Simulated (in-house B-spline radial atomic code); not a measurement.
# RPA and G0W0 on LDA VWN5: Po⁺

Configuration [Xe] 4f14 5d10 6s2 6p3, highest spin, mean-field start LDA VWN5. Computed with an all-electron radial atomic-structure program (B-spline basis): all electrons, scalar-relativistic (spin-free one-electron X2C), finite nucleus, each spin shell either full or empty, empty states to l = 9 with an (l + 1/2)⁻⁴ tail; G0W0 by contour deformation at full frequency.

Without the two-electron picture change, the correlation of inner shells comes somewhat too large for so heavy an element.

Spin-orbit coupling, left out, splits p levels strongly here.

Command:
```bash
python run_gw.py task.json out
```
Settings (radii: box in bohr, nucleus in fm):
```
Z                        84
electrons                83
configuration            [Xe] 4f14 5d10 6s2 6p3
hamiltonian              x2c
method                   lda,vwn
lmax                     9
rms_radius               5.5628
spin_polarised           True
box_radius               23.78
intervals                70
```

Cost of the run: 16 s on 1 thread of Arm Neoverse N1 (shared host).

Energies (hartree):

| term | value |
| --- | --- |
| mean-field total | -22184.60413 |
| Hartree-Fock functional on these orbitals | -22191.36284 |
| direct second order | -8.5063 |
| second-order exchange | 2.1009 |
| SOSEX correction | 1.9755 |

Q: What is the RPA correlation energy, and what remains with SOSEX?

A: RPA gives -7.4481 hartree (-2.44 eV per electron); RPA + SOSEX gives -5.4726, and the second-order doubles -6.4054 hartree (no singles). RPA lacks exchange-type terms and so overcorrelates at short range.

Quasi-particle levels (eV):

```json
{"level": "6p up", "occupied": "yes", "mean field": "-13.917", "Σx - vxc": "-3.86", "Σc": "?", "QP weight": "?", "G0W0": "?"}
{"level": "6s down", "occupied": "yes", "mean field": "-24.191", "Σx - vxc": "-2.14", "Σc": "-1.86", "QP weight": "0.882", "G0W0": "-28.192"}
{"level": "6p down", "occupied": "no", "mean field": "-12.166", "Σx - vxc": "5.90", "Σc": "-2.52", "QP weight": "0.905", "G0W0": "-8.780"}
```

G0W0 = mean field + (Σx - vxc) + Σc, with Σc (partial-wave tail included) taken at the quasi-particle energy. Only the outer levels were computed. Levels of low weight are left out.

Q: Where does G0W0 put 6p up?

A: At -18.120 eV, with Σc = -0.35 eV and a quasi-particle weight of 0.903. The tabulated removal energy is 19.3 ± 1.7 eV (NIST, semi-empirical); the calculation leaves out spin-orbit coupling, Breit and QED terms, and what these don't explain is the method's own error.
